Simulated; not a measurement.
Geometry optimisation of W2(Me)6 (C₆H₁₈W₂).

```yaml
crystal:
  periodic: [false, false, false]
  atoms:
    - {symbol: W, position_ang: [1.005070, -0.619950, -0.406670]}
    - {symbol: C, position_ang: [1.869970, -1.554410, 1.350320]}
    - {symbol: C, position_ang: [0.264420, -2.060070, -1.851320]}
    - {symbol: C, position_ang: [2.297320, 0.881070, -1.292940]}
    - {symbol: W, position_ang: [-1.004850, 0.619360, 0.407880]}
    - {symbol: C, position_ang: [-2.708120, -0.319410, -0.554770]}
    - {symbol: C, position_ang: [-0.712310, 2.677580, -0.214760]}
    - {symbol: C, position_ang: [-1.010990, 0.375530, 2.564020]}
    - {symbol: H, position_ang: [2.757860, -2.116980, 1.026160]}
    - {symbol: H, position_ang: [1.170730, -2.254560, 1.826120]}
    - {symbol: H, position_ang: [2.182270, -0.815940, 2.100020]}
    - {symbol: H, position_ang: [-0.234300, -1.569240, -2.697340]}
    - {symbol: H, position_ang: [-0.439750, -2.772100, -1.401700]}
    - {symbol: H, position_ang: [1.128540, -2.621550, -2.235770]}
    - {symbol: H, position_ang: [1.831710, 1.356210, -2.166020]}
    - {symbol: H, position_ang: [3.218750, 0.377960, -1.620700]}
    - {symbol: H, position_ang: [2.567710, 1.666770, -0.575930]}
    - {symbol: H, position_ang: [-3.615410, 0.188200, -0.195620]}
    - {symbol: H, position_ang: [-2.785630, -1.385430, -0.304410]}
    - {symbol: H, position_ang: [-2.666270, -0.223800, -1.647590]}
    - {symbol: H, position_ang: [0.165490, 3.128860, 0.266670]}
    - {symbol: H, position_ang: [-1.604730, 3.247680, 0.084070]}
    - {symbol: H, position_ang: [-0.592870, 2.765900, -1.302520]}
    - {symbol: H, position_ang: [-1.129720, -0.676350, 2.855080]}
    - {symbol: H, position_ang: [-0.091730, 0.759330, 3.025020]}
    - {symbol: H, position_ang: [-1.863150, 0.945320, 2.962690]}
basis:
  gaussian: {orbitals: def2-SVP}
hamiltonian: {xc: r2scan, dispersion: d4}
scf: {lower_state_search: "off"}
output: {orbitals: {seedname: orbitals}}
relax: {f_tol: 0.03, max_steps: 70}
```

```sh
$ dft run in.yaml --threads 4 --pin off --events-out ev --progress --plain --max-ram 6963MiB
```

Output, abridged:

```
Functional definition: r2SCAN
mean field -10159.03444928 eV, -373.3376299702 hartree, gradient 3.2e-6 eV, S^2 0.000000; 0 other end points of the search recorded, 0 dependent functions left out
relax step   1: F+E_penalty+E_count = -10159.23839539 eV  Δ(F+E_penalty+E_count) = +0.000e0 eV  max|allowed force component| = 1.987e0 eV/Å  Δτ_max = 0.0000 Å  (22 SCF iters, accepted)
mean field -10158.76204372 eV, -373.3276192505 hartree, gradient 8.2e-7 eV, S^2 0.000000; 0 other end points of the search recorded, 0 dependent functions left out
relax step   2: F+E_penalty+E_count = -10158.97547079 eV  Δ(F+E_penalty+E_count) = +2.629e-1 eV  max|allowed force component| = 6.781e0 eV/Å  Δτ_max = 0.1915 Å  (28 SCF iters, rejected (line search))
mean field -10159.52239919 eV, -373.3555617986 hartree, gradient 1.8e-6 eV, S^2 0.000000; 0 other end points of the search recorded, 0 dependent functions left out
relax step   3: F+E_penalty+E_count = -10159.73169276 eV  Δ(F+E_penalty+E_count) = -4.933e-1 eV  max|allowed force component| = 7.080e-1 eV/Å  Δτ_max = 0.0931 Å  (26 SCF iters, accepted)
mean field -10159.63177775 eV, -373.3595813866 hartree, gradient 1.4e-6 eV, S^2 0.000000; 0 other end points of the search recorded, 0 dependent functions left out
relax step   4: F+E_penalty+E_count = -10159.84482238 eV  Δ(F+E_penalty+E_count) = -1.131e-1 eV  max|allowed force component| = 7.006e-2 eV/Å  Δτ_max = 0.0954 Å  (25 SCF iters, accepted)
mean field -10159.66798341 eV, -373.3609119199 hartree, gradient 2.5e-6 eV, S^2 0.000000; 0 other end points of the search recorded, 0 dependent functions left out
relax step   5: F+E_penalty+E_count = -10159.88395030 eV  Δ(F+E_penalty+E_count) = -3.913e-2 eV  max|allowed force component| = 1.430e-1 eV/Å  Δτ_max = 0.1314 Å  (21 SCF iters, accepted)
mean field -10159.67267025 eV, -373.3610841582 hartree, gradient 1.4e-6 eV, S^2 0.000000; 0 other end points of the search recorded, 0 dependent functions left out
relax step   6: F+E_penalty+E_count = -10159.88823062 eV  Δ(F+E_penalty+E_count) = -4.280e-3 eV  max|allowed force component| = 3.031e-2 eV/Å  Δτ_max = 0.0141 Å  (23 SCF iters, accepted)
mean field -10159.67375154 eV, -373.3611238948 hartree, gradient 1.4e-6 eV, S^2 0.000000; 0 other end points of the search recorded, 0 dependent functions left out
relax step   7: F+E_penalty+E_count = -10159.88930254 eV  Δ(F+E_penalty+E_count) = -1.072e-3 eV  max|allowed force component| = 1.091e-2 eV/Å  Δτ_max = 0.0387 Å  (22 SCF iters, accepted)
mean field -10159.63404449 eV, -373.3596646878 hartree, gradient 1.4e-6 eV, S^2 0.000000; 0 other end points of the search recorded, 0 dependent functions left out
relax step   8: F+E_penalty+E_count = -10159.84968273 eV  Δ(F+E_penalty+E_count) = +3.962e-2 eV  max|allowed force component| = 5.685e-1 eV/Å  Δτ_max = 0.1957 Å  (29 SCF iters, rejected (line search))
mean field -10159.67488864 eV, -373.3611656824 hartree, gradient 1.4e-6 eV, S^2 0.000000; 0 other end points of the search recorded, 0 dependent functions left out
relax step   9: F+E_penalty+E_count = -10159.89045222 eV  Δ(F+E_penalty+E_count) = -1.150e-3 eV  max|allowed force component| = 2.242e-2 eV/Å  Δτ_max = 0.0323 Å  (22 SCF iters, accepted)
mean field -10159.67642777 eV, -373.3612222447 hartree, gradient 1.3e-6 eV, S^2 0.000000; 0 other end points of the search recorded, 0 dependent functions left out
relax step  10: F+E_penalty+E_count = -10159.89200934 eV  Δ(F+E_penalty+E_count) = -1.557e-3 eV  max|allowed force component| = 4.180e-2 eV/Å  Δτ_max = 0.0369 Å  (22 SCF iters, accepted)
mean field -10159.64801668 eV, -373.3601781563 hartree, gradient 3.3e-6 eV, S^2 0.000000; 0 other end points of the search recorded, 0 dependent functions left out
relax step  11: F+E_penalty+E_count = -10159.86367395 eV  Δ(F+E_penalty+E_count) = +2.834e-2 eV  max|allowed force component| = 4.526e-1 eV/Å  Δτ_max = 0.1483 Å  (21 SCF iters, rejected (line search))
mean field -10159.67725928 eV, -373.3612528018 hartree, gradient 1.4e-6 eV, S^2 0.000000; 0 other end points of the search recorded, 0 dependent functions left out
relax step  12: F+E_penalty+E_count = -10159.89271480 eV  Δ(F+E_penalty+E_count) = -7.055e-4 eV  max|allowed force component| = 2.062e-2 eV/Å  Δτ_max = 0.0201 Å  (23 SCF iters, accepted)
mean field -10159.67939449 eV, -373.3613312696 hartree, gradient 2.9e-6 eV, S^2 0.000000; 0 other end points of the search recorded, 0 dependent functions left out
relax step  13: F+E_penalty+E_count = -10159.89478862 eV  Δ(F+E_penalty+E_count) = -2.074e-3 eV  max|allowed force component| = 3.717e-2 eV/Å  Δτ_max = 0.0500 Å  (21 SCF iters, accepted)
mean field -10159.67422889 eV, -373.3611414373 hartree, gradient 1.7e-6 eV, S^2 0.000000; 0 other end points of the search recorded, 0 dependent functions left out
relax step  14: F+E_penalty+E_count = -10159.88976540 eV  Δ(F+E_penalty+E_count) = +5.023e-3 eV  max|allowed force component| = 2.417e-1 eV/Å  Δτ_max = 0.1096 Å  (21 SCF iters, rejected (line search))
mean field -10159.68177523 eV, -373.3614187600 hartree, gradient 1.4e-6 eV, S^2 0.000000; 0 other end points of the search recorded, 0 dependent functions left out
relax step  15: F+E_penalty+E_count = -10159.89733428 eV  Δ(F+E_penalty+E_count) = -2.546e-3 eV  max|allowed force component| = 6.335e-2 eV/Å  Δτ_max = 0.0545 Å  (21 SCF iters, accepted)
mean field -10159.68315020 eV, -373.3614692891 hartree, gradient 1.3e-6 eV, S^2 0.000000; 0 other end points of the search recorded, 0 dependent functions left out
relax step  16: F+E_penalty+E_count = -10159.89881031 eV  Δ(F+E_penalty+E_count) = -1.476e-3 eV  max|allowed force component| = 8.899e-2 eV/Å  Δτ_max = 0.0548 Å  (22 SCF iters, accepted)
mean field -10159.68451179 eV, -373.3615193269 hartree, gradient 1.4e-6 eV, S^2 0.000000; 0 other end points of the search recorded, 0 dependent functions left out
relax step  17: F+E_penalty+E_count = -10159.90008681 eV  Δ(F+E_penalty+E_count) = -1.276e-3 eV  max|allowed force component| = 7.100e-2 eV/Å  Δτ_max = 0.0335 Å  (23 SCF iters, accepted)
mean field -10159.68554349 eV, -373.3615572410 hartree, gradient 1.5e-6 eV, S^2 0.000000; 0 other end points of the search recorded, 0 dependent functions left out
relax step  18: F+E_penalty+E_count = -10159.90119696 eV  Δ(F+E_penalty+E_count) = -1.110e-3 eV  max|allowed force component| = 5.318e-2 eV/Å  Δτ_max = 0.0527 Å  (24 SCF iters, accepted)
mean field -10159.68578180 eV, -373.3615659987 hartree, gradient 1.4e-6 eV, S^2 0.000000; 0 other end points of the search recorded, 0 dependent functions left out
relax step  19: F+E_penalty+E_count = -10159.90150703 eV  Δ(F+E_penalty+E_count) = -3.101e-4 eV  max|allowed force component| = 3.093e-2 eV/Å  Δτ_max = 0.0105 Å  (24 SCF iters, accepted)
mean field -10159.68601500 eV, -373.3615745686 hartree, gradient 1.4e-6 eV, S^2 0.000000; 0 other end points of the search recorded, 0 dependent functions left out
relax step  20: F+E_penalty+E_count = -10159.90169906 eV  Δ(F+E_penalty+E_count) = -1.920e-4 eV  max|allowed force component| = 2.078e-3 eV/Å  Δτ_max = 0.0060 Å  (25 SCF iters, accepted)
Total energy: -10159.90172119 eV, -373.3695016252 hartree
Atom 0 at     0.927882    -0.572516    -0.374756 Å, force    -0.002078     0.001239     0.000784 eV/Å
Atom 1 at     1.694178    -1.461913     1.377382 Å, force    -0.000629    -0.000781    -0.000182 eV/Å
Atom 2 at     0.131592    -1.928945    -1.779859 Å, force     0.000523     0.000494    -0.001054 eV/Å
Atom 3 at     2.138976     0.945426    -1.197626 Å, force     0.000832    -0.000503     0.000820 eV/Å
Atom 4 at    -0.928041     0.572157     0.374515 Å, force     0.001813    -0.001347    -0.000464 eV/Å
Atom 5 at    -2.528597    -0.408856    -0.586672 Å, force    -0.000165    -0.000815     0.001024 eV/Å
Atom 6 at    -0.581062     2.547158    -0.279054 Å, force    -0.001533    -0.000440    -0.000359 eV/Å
Atom 7 at    -0.855314     0.306680     2.465559 Å, force    -0.000115     0.001439    -0.000037 eV/Å
Atom 8 at     2.688292    -1.906982     1.170242 Å, force     0.000070     0.000042    -0.000031 eV/Å
Atom 9 at     0.993763    -2.290182     1.615146 Å, force    -0.000003     0.000214     0.000079 eV/Å
Atom 10 at     1.761446    -0.834043     2.282577 Å, force    -0.000121     0.000209    -0.000061 eV/Å
Atom 11 at    -0.128016    -1.311997    -2.665978 Å, force    -0.000207    -0.000267     0.000119 eV/Å
Atom 12 at    -0.782314    -2.480169    -1.498715 Å, force     0.000134    -0.000025     0.000124 eV/Å
Atom 13 at     0.911868    -2.653846    -2.087985 Å, force     0.000035     0.000132    -0.000100 eV/Å
Atom 14 at     1.652275     1.695260    -1.844859 Å, force    -0.000283     0.000482    -0.000702 eV/Å
Atom 15 at     2.991138     0.493185    -1.744016 Å, force     0.000125     0.000038     0.000044 eV/Å
Atom 16 at     2.548785     1.495780    -0.324439 Å, force    -0.000335     0.000020    -0.000230 eV/Å
Atom 17 at    -3.466874     0.161554    -0.433299 Å, force     0.000004    -0.000017     0.000059 eV/Å
Atom 18 at    -2.632430    -1.381603    -0.061147 Å, force     0.000013     0.000011    -0.000343 eV/Å
Atom 19 at    -2.417525    -0.638931    -1.660369 Å, force     0.000144     0.000076    -0.000101 eV/Å
Atom 20 at     0.427358     2.968073    -0.124288 Å, force     0.001351     0.000687     0.000298 eV/Å
Atom 21 at    -1.331444     3.229646     0.168600 Å, force     0.000167    -0.000018     0.000107 eV/Å
Atom 22 at    -0.752737     2.525768    -1.375985 Å, force     0.000243    -0.000299    -0.000143 eV/Å
Atom 23 at    -0.637536    -0.705950     2.846616 Å, force    -0.000069    -0.000420     0.000054 eV/Å
Atom 24 at    -0.029768     0.962856     2.813670 Å, force    -0.000018    -0.000457     0.000046 eV/Å
Atom 25 at    -1.795887     0.672370     2.924733 Å, force     0.000101     0.000305     0.000249 eV/Å
Dipole moment:     0.000075     0.000211     0.000060 e Å
Checks for a lower state left out: stability, starts, cluster_reference, orbital_swaps, neighbouring_geometries, increment
```

Run time 2.2 min (4 threads of Arm Neoverse V2 on a shared host).

In the def2 sets W takes a core potential; there is no spin–orbit coupling. The restricted singlet is unstable towards broken spin symmetry in Hartree–Fock (as tested in another run); at r2SCAN-D4/def2-SVP this wasn't settled. The relaxation made no stability test and no search for a lower SCF solution.
